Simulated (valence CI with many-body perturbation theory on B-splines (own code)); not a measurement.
## E1 line list for Fm LXXXVIII

Level of theory: valence CI with perturbative core correlation (CI+MBPT): three valence electrons over a frozen Dirac-Fock core [Ne], a basis of 11 s, 11 p, 10 d, 8 f, 5 g, 2 h functions for each j, with the one-electron correlation potential Σ1, the two-electron term Σ2, the three-electron term Σ3, Breit, model QED; selected CI, second order for the rest, scaled by the run's own slope (own B-spline code, finite nucleus).

The last digits are not significant, and no measured levels were compared; by estimate large intervals hold to a few tenths of a per cent, small ones and those within an open d or f shell to about a per cent.

Lines 201 to 250 of 579 in falling wavelength, among levels below 7341.4 eV, chosen from the strongest by gf and those to the six lowest levels. Wavelengths and rates use the calculated energies. Electric multipoles are in the length gauge, E1 and E2 with the static RPA response of the core. Weak lines are less certain than strong ones. Lines between different terms over intervals too small for the method are left out, as are lines whose strength nearly cancels. The highest levels of a list are the least certain.

Levels are named by their leading jj configuration (3d3/2^4 stands for four electrons in 3d with j = 3/2), which in mixed levels can hold well under half, so a name can repeat and another be missing. Letters in brackets count levels of one name in rising energy.

```csv
λ vac (nm),Upper,Lower,A (s⁻¹),log gf,Branch %
0.6675,(3p3/2^2 3d3/2) J=1/2,(3s 3p3/2 3d3/2) J=1/2 [b],2.01e+13,-0.57,19.1
0.6661,(3p3/2^2 3d5/2) J=1/2,(3s 3p3/2 3d5/2) J=3/2 [b],1.87e+13,-0.61,24.2
0.6654,(3s 3p3/2 3d5/2) J=5/2 [a],(3s^2 3d5/2) J=5/2,6.44e+12,-0.59,77.8
0.6653,(3p1/2 3p3/2 3d5/2) J=7/2 [a],(3s 3p1/2 3d5/2) J=5/2 [b],2.00e+12,-0.97,7.2
0.6645,(3p3/2 3d5/2^2) J=5/2 [a],(3s 3d5/2^2) J=7/2,1.05e+13,-0.38,27.3
0.6641,(3p3/2 3d3/2 3d5/2) J=5/2 [a],(3s 3d3/2 3d5/2) J=5/2 [b],9.69e+12,-0.42,14.6
0.6637,(3p3/2 3d3/2 3d5/2) J=5/2 [b],(3s 3d3/2 3d5/2) J=5/2 [b],8.21e+12,-0.49,12.4
0.6636,(3p3/2 3d5/2^2) J=7/2 [a],(3s 3d5/2^2) J=7/2,6.97e+12,-0.43,18.7
0.6632,(3p3/2^2 3d5/2) J=7/2,(3s 3p3/2 3d5/2) J=7/2 [b],9.40e+12,-0.30,12.7
0.6632,(3p3/2 3d3/2 3d5/2) J=9/2 [a],(3s 3d3/2 3d5/2) J=7/2 [a],1.65e+13,0.04,26.2
0.6630,(3p3/2^2 3d5/2) J=9/2,(3s 3p3/2 3d5/2) J=7/2 [b],3.84e+13,0.40,52.9
0.6630,(3p3/2^2 3d3/2) J=7/2,(3s 3p3/2 3d3/2) J=5/2 [c],6.25e+13,0.52,62.8
0.6625,(3s 3p3/2^2) J=5/2,(3s^2 3p3/2) J=3/2,1.26e+13,-0.30,99.4
0.6622,(3p1/2 3p3/2^2) J=3/2,(3s 3p1/2 3p3/2) J=1/2,1.69e+13,-0.35,45.1
0.6620,(3p3/2 3d5/2^2) J=9/2,(3s 3d5/2^2) J=7/2,1.34e+13,-0.06,35.0
0.6618,(3p3/2^2 3d3/2) J=3/2 [a],(3s 3p3/2 3d3/2) J=3/2 [b],1.04e+13,-0.56,10.0
0.6613,(3p3/2 3d3/2 3d5/2) J=11/2,(3s 3d3/2 3d5/2) J=9/2,5.46e+13,0.63,92.0
0.6611,(3p3/2 3d3/2 3d5/2) J=7/2 [b],(3s 3d3/2 3d5/2) J=5/2 [b],2.45e+13,0.11,38.3
0.6610,(3p1/2 3p3/2 3d5/2) J=3/2 [a],(3s 3p1/2 3d5/2) J=3/2,1.37e+13,-0.45,59.6
0.6609,(3p3/2 3d3/2 3d5/2) J=7/2 [b],(3s 3d3/2 3d5/2) J=7/2 [b],1.79e+13,-0.03,28.0
0.6604,(3p3/2 3d3/2^2) J=5/2,(3s 3d3/2^2) J=5/2,7.28e+12,-0.54,7.9
0.6604,(3p3/2 3d3/2^2) J=7/2,(3s 3d3/2^2) J=5/2,6.38e+13,0.52,70.7
0.6603,(3p3/2 3d5/2^2) J=5/2 [a],(3s 3d5/2^2) J=5/2,1.41e+13,-0.26,36.7
0.6599,(3p3/2^2 3d5/2) J=1/2,(3s 3p3/2 3d5/2) J=1/2,8.18e+12,-0.97,10.6
0.6599,(3p1/2 3p3/2 3d5/2) J=7/2 [a],(3s 3p1/2 3d5/2) J=7/2,2.87e+12,-0.82,10.3
0.6597,(3s 3p3/2 3d3/2) J=5/2 [a],(3s 3p1/2 3p3/2) J=3/2 [b],7.86e+12,-0.51,53.1
0.6594,(3p3/2 3d5/2^2) J=7/2 [a],(3s 3d5/2^2) J=5/2,2.63e+13,0.14,70.7
0.6593,(3s 3p1/2 3d3/2) J=3/2 [a],(3s 3p1/2^2) J=1/2,1.06e+11,-2.56,75.5
0.6591,(3p1/2 3p3/2 3d3/2) J=5/2 [b],(3s 3p1/2 3d3/2) J=3/2 [b],1.84e+13,-0.14,36.9
0.6589,(3s 3p3/2 3d5/2) J=3/2 [a],(3s^2 3d5/2) J=5/2,4.28e+12,-0.95,66.2
0.6586,(3p3/2 3d5/2^2) J=11/2,(3s 3d5/2^2) J=9/2,3.46e+13,0.43,97.7
0.6586,(3p3/2 3d3/2 3d5/2) J=5/2 [c],(3s 3d3/2 3d5/2) J=3/2 [b],1.06e+13,-0.39,15.7
0.6584,(3p1/2 3p3/2 3d5/2) J=5/2 [a],(3s 3p1/2 3d5/2) J=5/2 [b],9.23e+12,-0.44,61.8
0.6580,(3p3/2^2 3d3/2) J=5/2,(3s 3p3/2 3d3/2) J=3/2 [b],3.99e+13,0.19,39.1
0.6578,(3p1/2 3p3/2 3d5/2) J=9/2,(3s 3p1/2 3d5/2) J=7/2,1.07e+13,-0.16,97.5
0.6574,(3p3/2^2 3d3/2) J=1/2,(3s 3p3/2 3d3/2) J=3/2 [b],8.31e+12,-0.97,7.9
0.6573,(3p3/2 3d3/2 3d5/2) J=7/2 [b],(3s 3d3/2 3d5/2) J=9/2,6.27e+12,-0.49,9.8
0.6572,(3p1/2 3p3/2 3d3/2) J=5/2 [a],(3s 3p1/2 3d3/2) J=5/2,5.00e+12,-0.71,27.8
0.6571,(3p3/2 3d5/2^2) J=3/2 [a],(3s 3d5/2^2) J=1/2,1.92e+13,-0.30,49.1
0.6570,(3p3/2 3d5/2^2) J=1/2,(3s 3d5/2^2) J=3/2,3.67e+13,-0.32,91.3
0.6567,(3p3/2^2 3d5/2) J=5/2 [a],(3s 3p3/2 3d5/2) J=3/2 [b],3.00e+13,0.07,40.2
0.6566,(3p3/2^2 3d3/2) J=3/2 [b],(3s 3p3/2 3d3/2) J=1/2 [b],4.06e+13,0.02,40.3
0.6564,(3p3/2 3d3/2 3d5/2) J=7/2 [a],(3s 3d3/2 3d5/2) J=5/2 [a],1.96e+13,0.00,30.0
0.6564,(3p3/2 3d3/2 3d5/2) J=3/2 [b],(3s 3d3/2 3d5/2) J=3/2 [b],1.09e+13,-0.55,15.9
0.6562,(3d3/2^2 3d5/2) J=5/2 [a],(3p1/2 3d3/2 3d5/2) J=3/2 [b],3.49e+12,-0.87,6.0
0.6561,(3p1/2 3d3/2^2) J=5/2,(3p1/2^2 3d3/2) J=3/2,8.87e+12,-0.46,97.9
0.6559,(3p3/2 3d3/2 3d5/2) J=3/2 [c],(3s 3d3/2 3d5/2) J=1/2,2.09e+13,-0.27,31.2
0.6551,(3p3/2 3d3/2^2) J=3/2 [b],(3s 3d3/2^2) J=1/2,4.79e+13,0.09,50.7
0.6550,(3p3/2 3d3/2 3d5/2) J=7/2 [c],(3s 3d3/2 3d5/2) J=5/2 [b],1.29e+13,-0.18,19.6
0.6545,(3p3/2 3d3/2 3d5/2) J=5/2 [c],(3s 3d3/2 3d5/2) J=5/2 [b],9.82e+12,-0.42,14.6
```

Task: How does gf follow from A for the line at 0.6637 nm?

Result: gf = 1.4992 × (2J+1)_upper × A / σ², with σ = 15068075 cm⁻¹ and 2J+1 = 6: gf = 0.325.

Timing: a run of the calculation behind this took 68 s (wall time) on one thread of Arm Neoverse V1. The host was shared, so the time is rough.
